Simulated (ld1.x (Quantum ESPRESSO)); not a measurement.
# How hard is this Cs (Z = 55) TM potential?

ld1.x (Quantum ESPRESSO) 7.5 input, shortened:

```
&input
   title='Cs', zed=55., rel=1, dft='PZ', iswitch=3,
   config='[Xe] 5d0 6s1 6p0'
 /
 &inputp
   pseudotype=2, tm=.true., lloc=0,
   nlcc=.false.
 /
3
6P  2  1   0.00   0.00  3.35  3.35  0.0
5D  3  2   0.00   0.00  3.80  3.80  0.0
6S  1  0   1.00   0.00  3.55  3.55  0.0
 &test
   configts(1)='5d0 6s1 6p0'
 /
```

The pseudo-atom Hamiltonian at the reference potential is diagonalised in spherical Bessel functions j_l(qr) that vanish at 20 bohr, with q² up to the cutoff. All-electron valence levels (Ry): 6p -0.0573, 5d -0.0353, 6s -0.1637.

Task: How do the lowest levels (Ry) of each channel move with the cutoff, and are there ghosts?

Result:

| cutoff (Ry) | p #1 | p #2 | p #3 | d #1 | d #2 | s #1 | f #1 | f #2 | Σ f·Δε (mRy) |
| --- | --- | --- | --- | --- | --- | --- | --- | --- | --- |
| 8 | -0.0890 | 0.0395 | 0.1757 | -0.0347 | 0.0548 | -0.1632 | 0.0784 | 0.1914 | 0.5 |
| 10 | -0.0911 | 0.0384 | 0.1739 | -0.0350 | 0.0546 | -0.1635 | 0.0784 | 0.1914 | 0.2 |
| 400 | -0.9835 | -0.0568 | 0.0575 | -0.0350 | 0.0546 | -0.1637 | 0.0784 | 0.1913 | 0.0 |

Result: ghost state, extra bound levels that the all-electron valence spectrum of the same l lacks: p at -13.4 eV (a true bound ghost makes a file unfit for plane-wave use); 10 mRy is reached at 6 Ry and 1 mRy at 6 Ry.

The cutoffs count occupied waves only; the empty 6p level needs 25 Ry at the loose tolerance.

The calculation behind this took 2.1 s of wall time on one thread (processor not recorded).
